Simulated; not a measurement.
Reactions of CH$_{6}$GeS$_{2}$, SMILES `[CH3][GeH2][S]S`.

Computed with an electronic-structure code on PBE0-D4/def2-TZVP structures; ΔE is electronic, products minus reactants. CCSD(T)/CBS adds triple-zeta CCSD(T) − MP2 to the extrapolated MP2 energy (def2 sets, frozen cores). This one scheme is used for every species, atoms too. For atomizations the MP2-based limit and the directly extrapolated one differ by several kJ/mol either way, and by 10 to 25 for some Ge, Se and Sn compounds, so smaller differences from it don't rank the levels. Open shells (•) are unrestricted, without spin–orbit coupling. Spin–orbit coupling would lower the free atoms: a little for C, S; clearly for Ge. For Ge outer-core shells are correlated without core-valence functions, so the limit isn't a true one: a few kJ/mol of doubt a bond, and 10 to 20 or more in all where bonds break to atoms. Scalar relativity is left out up to krypton. Each species was taken in one conformer, which may not be the lowest.

Question: Order these by ΔE at CCSD(T)/CBS, lowest first. (An estimate is asked.)
A. `[CH3][GeH2][S]S` + H₂ → `S[S][GeH3]` + CH₄
B. `[CH3][GeH2][S]S` → `[GeH2]` + `CSS`
C. `[CH3][GeH2][S]S` + `CC` → `C[CH2][GeH2][CH3]` + `SS`
D. `[CH3][GeH2][S]S` → C• + Ge• + 6 H• + 2 S•
E. `[CH3][GeH2][S]S` + `O[CH2][GeH2][OH]` → `[OH][GeH2][S]S` + `[CH3][GeH2][CH2]O`
F. `[CH3][GeH2][S]S` → `S[CH](S)[GeH3]`

Answer: A (-0.29 eV), E (+0.02 eV), C (+0.75 eV), F (+1.26 eV), B (+2.61 eV), D (+32.16 eV).

Largest T1 diagnostic: 0.012, for `[OH][GeH2][S]S`.

Wall-clock times of runs on species here (2 to 14 atoms): PBE0-D4/def2-TZVP relaxation (13 runs), 0.15 s to 2.2 min each; PBE0-D4/def2-TZVP vibrational analysis (13 runs), 0.15 s to 3.4 min each. They ran on 2 to 4 threads of various AMD EPYC, Arm Neoverse and Intel Xeon processors (where recorded). Some hosts were shared, so the times are rough. The program was a development build.
